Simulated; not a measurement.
Input and output for fac-Tb(sacac)3 (C₁₅H₂₁O₃S₃Tb).

```yaml
crystal:
  periodic: [false, false, false]
  atoms:
    - {symbol: C, position_ang: [1.126274, 0.312576, 3.391304]}
    - {symbol: C, position_ang: [0.892108, 0.091013, 4.869937]}
    - {symbol: C, position_ang: [2.461162, 0.480885, 2.975066]}
    - {symbol: C, position_ang: [2.957557, 0.727964, 1.672930]}
    - {symbol: C, position_ang: [4.439522, 0.935151, 1.467085]}
    - {symbol: C, position_ang: [-3.390284, 1.107049, -0.303668]}
    - {symbol: C, position_ang: [-4.867490, 0.865311, -0.080818]}
    - {symbol: C, position_ang: [-2.980410, 2.444372, -0.468425]}
    - {symbol: C, position_ang: [-1.680833, 2.947408, -0.715408]}
    - {symbol: C, position_ang: [-1.481926, 4.430873, -0.918451]}
    - {symbol: C, position_ang: [0.304074, -3.387134, -1.118894]}
    - {symbol: C, position_ang: [0.076114, -4.864603, -0.883834]}
    - {symbol: C, position_ang: [0.463218, -2.971427, -2.455121]}
    - {symbol: C, position_ang: [0.714016, -1.670731, -2.953138]}
    - {symbol: C, position_ang: [0.915000, -1.466216, -4.436075]}
    - {symbol: O, position_ang: [2.228763, 0.799431, 0.621693]}
    - {symbol: O, position_ang: [-0.626354, 2.223618, -0.790316]}
    - {symbol: O, position_ang: [0.795624, -0.619877, -2.224724]}
    - {symbol: S, position_ang: [-0.296781, 0.304383, 2.439770]}
    - {symbol: S, position_ang: [-2.432126, -0.311497, -0.300658]}
    - {symbol: S, position_ang: [0.312182, -2.436065, 0.304387]}
    - {symbol: Tb, position_ang: [0.288099, 0.286037, -0.283062]}
    - {symbol: H, position_ang: [1.776367, 0.358117, 5.481624]}
    - {symbol: H, position_ang: [0.011896, 0.665980, 5.218050]}
    - {symbol: H, position_ang: [0.657623, -0.980218, 5.048265]}
    - {symbol: H, position_ang: [3.221561, 0.453000, 3.770841]}
    - {symbol: H, position_ang: [5.016441, 0.913302, 2.409501]}
    - {symbol: H, position_ang: [4.607860, 1.904050, 0.953317]}
    - {symbol: H, position_ang: [4.824836, 0.147295, 0.786292]}
    - {symbol: H, position_ang: [-5.483961, 1.746558, -0.346877]}
    - {symbol: H, position_ang: [-5.211703, -0.016468, -0.655716]}
    - {symbol: H, position_ang: [-5.043441, 0.629597, 0.990550]}
    - {symbol: H, position_ang: [-3.779594, 3.201073, -0.437331]}
    - {symbol: H, position_ang: [-2.426585, 5.003842, -0.890537]}
    - {symbol: H, position_ang: [-0.973408, 4.604544, -1.889198]}
    - {symbol: H, position_ang: [-0.799008, 4.816314, -0.132532]}
    - {symbol: H, position_ang: [0.349712, -5.478756, -1.764445]}
    - {symbol: H, position_ang: [0.640540, -5.212932, 0.002948]}
    - {symbol: H, position_ang: [-0.998388, -5.038649, -0.660875]}
    - {symbol: H, position_ang: [0.425431, -3.767037, -3.215296]}
    - {symbol: H, position_ang: [0.871062, -2.407039, -5.014319]}
    - {symbol: H, position_ang: [1.893209, -0.972074, -4.609903]}
    - {symbol: H, position_ang: [0.138843, -0.768716, -4.814939]}
basis:
  gaussian: {orbitals: def2-TZVP, fitting: {mean_field: def2-universal-jkfit}}
magnetization: {spin_polarized: false, initial_magnetization: 8}
hamiltonian: {xc: {name: PBE0}, dispersion: d3bj}
scf: {omitted_lower_state_checks: [starts]}
```

```sh
$ dft run in.yaml --threads 2 --pin off --events-out ev --progress --plain --max-ram 22528MiB --backend cuda --devices 0, --max-vram 18GiB
```

Shortened log:

```
Functional definition: PBE0
basis functions trapped inside cores are left out: 1
2556 factors; integrals over basis functions are off by at most 3.8e0 eV
mean field evaluation 1: about -76714.3963 eV, gradient 3.6e2 eV
mean field evaluation 2: about -76714.3805 eV, gradient 3.6e2 eV
mean field evaluation 4: about -74466.0416 eV, gradient 1.6e3 eV
mean field evaluation 8: about -76915.7048 eV, gradient 1.7e1 eV
mean field evaluation 16: about -76930.0275 eV, gradient 2.1e-1 eV
mean field evaluation 32: about -76930.1152 eV, gradient 7.8e-3 eV
mean field -76930.11526209 eV, -2827.1295907767 hartree, gradient 5.2e-6 eV, S^2 20.000000; 0 other end points of the search recorded, 0 dependent functions left out
reference -76930.11534752 eV, -2827.1295939163 hartree; 114, 106 occupied and 773, 781 virtual orbitals, 2556 factors
Total energy: -76931.55680656 eV, -2827.1825665591 hartree
Checks for a lower state left out: starts
```

It took 44 s on 2 threads of AMD EPYC 7R13 on a shared host and a share (18 GiB) of an NVIDIA H100 80GB HBM3, peak host memory 1.6 GiB.

In the def2 sets Tb takes a core potential; there is no spin–orbit coupling. With an open 4f shell the SCF may have ended on a state above the lowest.

With spin_polarized false and unpaired electrons the run is restricted open-shell.
